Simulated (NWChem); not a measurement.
System: CH8BP; SMILES of its parts BC.P

```xyz
11

B      0.7191    -0.6482     0.0004
H      1.4075    -0.5584    -1.0122
H      1.4070    -0.5583     1.0132
C     -0.4034    -1.8065     0.0003
H      0.1108    -2.7824     0.0003
H     -1.0542    -1.7992    -0.8905
H     -1.0542    -1.7993     0.8911
P     -0.1137     1.1178     0.0003
H     -0.9595     1.4849     1.0793
H     -0.9577     1.4858    -1.0798
H      0.7698     2.2242     0.0015
```
Atoms are numbered in this order, from 1.

STO-3G and 3-21G are far too small for this property and stand as cheap habits. Geometry: optimised at PBE0/def2-SVP.

Task: Give the principal values of the shielding tensors (ppm) of B1, C4, P8 from Hartree-Fock/STO-3G, GIAO (NWChem), with their diamagnetic and paramagnetic parts as GIAO splits them.

Result: 
```json
[
 {"atom": "B1", "σ11": "144.3", "σ22": "166.2", "σ33": "169.7", "isotropic": "160.1", "diamagnetic": "193.7", "paramagnetic": "-33.6"},
 {"atom": "C4", "σ11": "234.3", "σ22": "240.1", "σ33": "240.3", "isotropic": "238.2", "diamagnetic": "245.5", "paramagnetic": "-7.3"},
 {"atom": "P8", "σ11": "735.1", "σ22": "740.7", "σ33": "761.9", "isotropic": "745.9", "diamagnetic": "953.5", "paramagnetic": "-207.7"}
]
```
